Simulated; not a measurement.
B$_{3}$F$_{2}$H$_{3}$ (`BB(F)BF`). The species carries charge 0 and has multiplicity 1.

Cartesian coordinates in Å:
```
B 0.433 0.385 1.388
B 0.098 -0.627 0.098
F 0.259 -1.954 0.171
B -0.514 0.006 -1.387
F 0.304 0.573 -2.263
H 1.515 0.883 1.523
H -0.415 0.739 2.157
H -1.681 -0.006 -1.687
```

Problem. List the harmonic frequencies (cm⁻¹, unscaled) at PBE0-D4/def2-TZVP. (Best estimate.)

Solution. The calculation gave: 64, 147, 192, 258, 295, 389, 595, 725, 798, 910, 999, 1106, 1163, 1277, 1340, 2555, 2575, 2646.

Problem. Is this a minimum?

Solution. Yes, all 18 modes are real.

Problem. Give the ideal-gas thermochemistry at 298.15 K and 1 bar (rigid rotor, harmonic oscillator; point group C1, symmetry number 1).

Solution. Zero-point energy 107.9 kJ/mol; H(298) − E = 127.6 kJ/mol; entropy 333.4 J/(mol·K), of which translation 162.4, rotation 109.4, vibration 61.5; G(298) − E = 28.2 kJ/mol. Modes under 100 cm⁻¹ are hindered rotations or soft bends, so the harmonic entropy is rough.

Wall-clock times of runs on this molecule (8 atoms): PBE0-D4/def2-TZVP relaxation, 42 s; PBE0-D4/def2-TZVP vibrational analysis, 1.9 min. They ran on 2 threads of Arm Neoverse V1. The hosts were shared, so the times are rough. The program was a development build.
